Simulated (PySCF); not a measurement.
Compound: Cu(THT)(SiH3), C₄H₁₁CuSSi (singlet state).
Bonds: Cu1–S2, Cu1–Si15, S2–C3, S2–C6, C3–C4, C4–C5, C5–C6. Hydrogens: H7, H8 on C3; H9, H10 on C4; H11, H12 on C5; H13, H14 on C6; H16, H17, H18 on Si15.

Definitions: NICS(0) = −σiso at the ring centroid; NICS(1) = −σiso and NICS(1)zz = −σzz at ±1 Å along the ring normal z. Level: GIAO B3LYP/pcSseg-1 (pcSseg-2 on Cu) (PySCF, non-relativistic, gas phase) on the PBE0-D3(BJ)/def2-SVP geometry, one conformer.

Ring bond lengths (Å): S2–C3 1.847, C3–C4 1.525, C4–C5 1.524, C5–C6 1.519, C6–S2 1.838.

Question: What do the NICS probes read (ppm)?

Answer: 
| ring | type | NICS(0) | NICS(1), two faces | NICS(1)zz, two faces | rms pucker (Å) | centre to ring atoms, mean (Å) |
| --- | --- | --- | --- | --- | --- | --- |
| S2–C3–C4–C5–C6 | 5-membered ring with S | -8.5 | -4.5 / -4.5 | -6.4 / -6.8 | 0.20 | 1.37 |

Question: What do they say, and how far can they be read as aromaticity?

Answer: 
- S2–C3–C4–C5–C6: mean NICS(1)zz -6.6 ppm, shielded. C3, C4, C5, C6 have four or more neighbours, and the NICS criterion for π rings isn't applied.

Question: Give the inner angles of the rings.

Answer: 
- S2–C3–C4–C5–C6: S2 93.8°, C3 106.2°, C4 107.4°, C5 106.1°, C6 105.4°; sum 518.9° against 540° for a flat convex ring.

Question: What are the shieldings of the ring atoms and their hydrogens in the same run (means over atoms taken as equivalent)?

Answer: 
```csv
atoms,environment,σ isotropic (ppm)
S2,sulfur bonded to 2 C and Cu,500.9
C3 (×2),"carbon bonded to C, S and 2 H",139.1
C4 (×2),carbon bonded to 2 C and 2 H,144.5
H7 (×4),hydrogen on carbon,28.39
H9 (×4),hydrogen on carbon,29.43
```

Question: How do the values depend on the level or the medium?

Answer: 
```csv
level,"NICS(0), S2–C3–C4–C5–C6","mean NICS(1)zz, S2–C3–C4–C5–C6"
"B3LYP/pcSseg-1 (pcSseg-2 on Cu), gas",-8.5,-6.6
"PBE/pcSseg-1 (pcSseg-2 on Cu), gas",-8.5,-7.0
"PBE0/pcSseg-1 (pcSseg-2 on Cu), gas",-8.8,-6.9
```

The geometry is the same throughout.

Hardware: an Intel Xeon Platinum 8259CL at 2.50 GHz with one thread, shared host with 96 logical CPUs at a one-minute load of 40. Cost: 62 s of wall time, 1.4 GiB resident at most. This is the whole shielding run at B3LYP/pcSseg-1 (pcSseg-2 on Cu), SCF included.
